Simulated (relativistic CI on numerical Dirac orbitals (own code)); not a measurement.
Slater and spin-orbit integrals, Fr LI

Method of calculation: Dirac-Coulomb-Breit CI, KLI orbitals optimised for each configuration, a model potential for QED, unscaled Slater integrals (own radial code, finite nucleus).

Slater integrals F^k, G^k are unscaled and averaged over j, outside the closed core [Ar] 3d10; ζ comes from projecting the Hamiltonian with its Breit term on Σ l·s of the shell.

- 4s2.4p6.4d: ζ(4d) = 146440 cm⁻¹; <r>(4d) = 0.328, <r^2>(4d) = 0.1231 (bohr units).
- 4s2.4p6.4f: ζ(4f) = 29455 cm⁻¹; <r>(4f) = 0.3011, <r^2>(4f) = 0.1021 (bohr units).
- 4s2.4p5.4d2: ζ(4p) = 1.1816e+06, F^2(4d,4d) = 303940, F^4(4d,4d) = 207270, F^2(4p,4d) = 302980, G^1(4p,4d) = 372430, G^3(4p,4d) = 239370, ζ(4d) = 145970 cm⁻¹; <r>(4p) = 0.3295, <r^2>(4p) = 0.1232, <r>(4d) = 0.328, <r^2>(4d) = 0.1231 (bohr units).

(1) Give the Racah parameters of the d shell in 4s2.4p5.4d2.

Averages of the first 10 configurations, taken without configuration mixing, which lowers the lowest level and can move excited configurations by several eV; other configurations of the list can lie among them:

```csv
Configuration,Parity,States,Average energy above the lowest level (eV)
4s2.4p6.4d,even,10,29.5
4s2.4p6.4f,odd,14,304.4
4s2.4p5.4d2,odd,270,340.6
4s2.4p5.4d.4f,even,840,612.5
4s.4p6.4d2,even,90,639.8
4s.4p6.4d.4f,odd,280,911.9
4s2.4p6.5s,even,2,845.7
4s2.4p6.5p,odd,6,977.0
4p6.4d3,even,120,1255.7
4p5.4d4,odd,1260,1562.8
```

Answers

(1) B = F²/49 − 5F⁴/441 = 3853 cm⁻¹ and C = 35F⁴/441 = 16450 cm⁻¹.

Time and hardware: the calculation behind this needed 1.1 s (wall time) on one thread of Intel Xeon 6975P-C (Granite Rapids). The host was shared with other jobs.
